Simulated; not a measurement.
Saddle point of CH$_{6}$O$_{2}$Si, singlet (CH₄O₂Si ([CH3][Si]([O])[OH]) + H₂ → CH₄O₂Si ([CH2][Si]([OH])[OH]) + H₂; bonds formed: H2–H4, O6–H10; bonds broken: H2–H10, C3–H4), PBE0-D4/def2-TZVP structure:

```xyz
10
angstrom
Si -0.0401 -0.1809 0.7892
H -0.9007 -0.0258 -1.8314
C 0.7508 0.9511 -0.2952
H -0.0296 0.3837 -1.3319
O 0.7257 -1.1713 1.8087
O -1.4802 -0.5734 0.2734
H 1.8348 1.0112 -0.3467
H 0.2738 1.9306 -0.3242
H 0.2647 -1.9699 2.0829
H -1.3993 -0.3554 -0.8249
```

Energies are electronic, without zero-point energy. Barriers and step energies count from the start structure reached by relaxing down the imaginary mode; all methods use the PBE0-D4 structures, on which another method's saddle can fall below an end. Basis: def2-TZVPP, with def2-QZVPP for the basis limit; cores frozen in the correlated methods. B3LYP uses VWN-RPA correlation. Extrapolation: Hartree–Fock as exp(−7.88 √X), correlation as X^−2.97.

```csv
method,barrier (eV),step energy (eV)
SPW92,1.468,0.918
PBE-D4,1.973,1.024
BLYP-D4,2.178,1.064
r2SCAN-D4,2.133,0.990
B97M-V,2.224,0.977
PBE0-D4,2.156,0.946
B3LYP-D4,?,0.993
r2SCAN0-D4,2.261,0.926
BHLYP-D4,2.551,0.921
CAM-B3LYP-D4,2.396,0.981
wB97X-V,2.511,1.002
wB97M-V,2.447,0.960
B2PLYP,?,1.039
PBE-QIDH,2.410,0.974
RPA on PBE,?,1.015
HF,3.191,0.860
MP2,2.552,1.055
CCSD,2.649,0.947
CCSD(T),2.531,0.977
```

Fill in the withheld barriers. (Judge from chemistry; the value comes from the calculation.)

By the calculation: RPA on PBE 2.561; B2PLYP 2.490; B3LYP-D4 2.310 eV. Each is the energy of the saddle less that of the start structure, by the same method.

For comparison, the barrier by CCSD(T) at an estimated basis limit (MP2 extrapolated from triple and quadruple zeta, plus CCSD(T) − MP2 in triple zeta) is 2.518 eV.

T1 diagnostic: at most 0.018.

Labels in which every atom is bracketed show which atoms are joined, not bond orders.

For scale, one of the runs: CCSD(T)/def2-TZVPP, 219 basis functions, launched by `dft run in.yaml --threads 4 --pin off --events-out ev --progress --plain --max-ram 9574MiB`. Hardware: 4 CPU threads of an Arm Neoverse V2, shared host. Wall time 48 s; peak host memory 3.4 GiB.
